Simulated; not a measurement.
Correlation energies from several functionals, in hartree. Species: Cr+ [Ar] 3d5; Rn3+ [Hg] 6p3; K [Ar] 4s1; Tl3+ [Xe] 4f14 5d10; B2+ [He] 2s1. All-electron calculation, non-relativistic Kohn-Sham, exchange-only LDA, spin-polarised, spherical densities, point nucleus. Program: a radial shooting solver on a logarithmic mesh with Libxc functionals. Every spin shell is full or empty, so the densities are truly spherical. Functionals are evaluated on that one density, not self-consistently.

functional,Cr+,Rn3+,K,Tl3+,B2+
PW92,-1.9177,-8.8231,-1.4867,-8.3050,-0.18891
VWN5,-1.9274,-8.8590,-1.4936,-8.3390,-0.18984
PZ,-1.9076,-8.8298,-1.4842,-8.3118,-0.18809
Chachiyo,-1.8809,-8.7290,-1.4606,-8.2162,-0.18537
P86,-1.1022,-5.8359,-0.83164,-5.4852,-0.057407
AM05,-1.7576,-8.3282,-1.3513,-7.8328,-0.16524
OP (B88),-0.96688,-4.4630,-0.75162,-4.2384,-0.072704
TPSS,-0.97611,-5.1885,-0.73126,-4.8882,-0.053409
SCAN,-0.97808,-5.2230,-0.72150,-4.9035,-0.052828
r2SCAN,-0.98479,-5.2417,-0.72849,-4.9172,-0.052909
B95,-1.1473,-6.4820,-0.85230,-6.0820,-0.067860
Tao-Mo,-0.91619,-5.0802,-0.67292,-4.7833,-0.038227

Cost: 5 timed runs behind this took 0.11 to 0.42 s of wall time each (median 0.22 s), on one thread (processor not recorded).
